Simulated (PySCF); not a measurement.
**NMR problem set**

One conformer, averaged over atoms made equivalent by symmetry, fast rotation or ring inversion, relativity neglected, no solvent model. Structure optimised with GFN2-xTB; shielding tensors at PBE0/pcSseg-1 (GIAO); PySCF.

Shifts are taken against calculated references (same method and geometry level): 1H (31.72 ppm) and 13C (186.93 ppm) against TMS. Splittings of carbon signals by F and P are missing where no couplings were computed. Where no couplings were computed, multiplicities follow the n + 1 count of equivalent neighbours, and m marks all less simple cases (inequivalent or close neighbours, rings, F or P nearby). Shifts are as computed. Against solution values, carbons near 30 ppm lie about +3 ppm off and those near 130 ppm about +5 ppm. Of 1211 compounds with measured shifts, 218 miss one by over three times the rms of a fit or turn the order of signals round; such compounds aren't used in these exercises.

Task: C5H6FNSi. 1H NMR (400 MHz, computed): δ 6.58 (m, 1H), 5.31 (m, 1H), 5.29 (m, 1H), 3.50 (m, 1H), 3.31 (m, 1H), 2.41 (m, 1H). 13C{1H} NMR (computed): δ 162.7, 126.4, 115.5, 34.7, 6.8. Give a structure.

Result: SMILES F/C=C1\C[C@H](C#N)[SiH2]1. Rings plus π bonds: 4 (1 ring in the answer). 5 carbon signals for 5 carbons: no two carbons are equivalent. Carbon types of the structure: 2 × C, 2 × CH, 1 × CH2, leaving 2 H on heteroatoms. δC 162.7: alkene CH; an sp2 carbon of a C=C bond. δC 126.4: nitrile carbon; typical of a nitrile. δC 115.5: fully substituted alkene carbon; the olefinic region. δC 6.8: sp3 CH bonded to Si, α to a nitrile; an electropositive neighbour leaves it electron-rich and shielded.

The shifts were computed for this structure.

Task: C8H11FNP. 1H NMR (500 MHz, computed): δ 10.51 (m, 1H), 7.64 (m, 1H), 1.42 (s, 9H). 13C{1H} NMR (computed): δ 218.4 (C), 191.3 (CH), 179.4 (C), 116.2 (CH), 41.5 (C), 32.2 (CH3). What is it?

Result: `InChI=1S/C8H11FNP/c1-8(2,3)6-4-7(9)11-5-10-6/h4-5H,1-3H3`. 6 carbon signals for 8 carbons: some carbons are equivalent by symmetry or fast rotation. Carbon types of the structure: 3 × C, 2 × CH, 3 × CH3, which accounts for all hydrogens. δC 218.4: aromatic carbon bearing fluorine; σ withdrawal by the attached heteroatom moves it downfield of the ring CH carbons. δC 191.3: aromatic CH next to a ring nitrogen; the adjacent pyridine-type nitrogen withdraws density from it. δC 179.4: substituted aromatic carbon next to a ring nitrogen. δH 10.51: hydrogen on an aromatic CH next to a ring nitrogen; ring current plus the neighbouring ring nitrogen.

The shifts were computed for this structure.

Task: C7H10Si. 1H NMR (400 MHz, computed): δ 7.20 (m, 1H), 6.87 (d, 1H), 6.11 (m, 1H), 5.96 (m, 1H), 5.41 (m, 1H), 5.21 (m, 1H), 4.54 (m, 2H), 3.24 (d, 2H). 13C{1H} NMR (computed): δ 157.1 (CH), 155.1 (C), 149.5 (CH), 149.3 (CH), 133.2 (CH), 120.5 (CH2), 45.8 (CH2). Give a structure.

Result: `InChI=1S/C7H10Si/c1-2-4-7-5-3-6-8-7/h2-3,5-6H,1,4,8H2`. The formula gives 4 degrees of unsaturation (1 ring in the answer). 7 carbon signals for 7 carbons: no two carbons are equivalent. Carbon types of the structure: 1 × C, 4 × CH, 2 × CH2, leaving 2 H on heteroatoms. δC 157.1, 149.5, 149.3, 133.2: alkene CH; the olefinic region. δC 155.1: fully substituted alkene carbon; an sp2 carbon of a C=C bond. δC 120.5: terminal =CH2 carbon; as expected for a trigonal carbon in a double bond. δH 5.41, 5.21: hydrogen on a terminal =CH2 carbon; a vinylic proton, deshielded by the sp2 carbon and the C=C anisotropy.

The data come from this structure; uniqueness wasn't tested.

Time and hardware: 3 timed runs behind this (PBE0/pcSseg-1 NMR shielding; inputs of 14 to 22 atoms) took 39 s to 3.9 min of wall time each, on one thread of Arm Neoverse N1 or Intel Xeon at 2.5 GHz (where recorded). Some hosts were shared, so the times are rough.
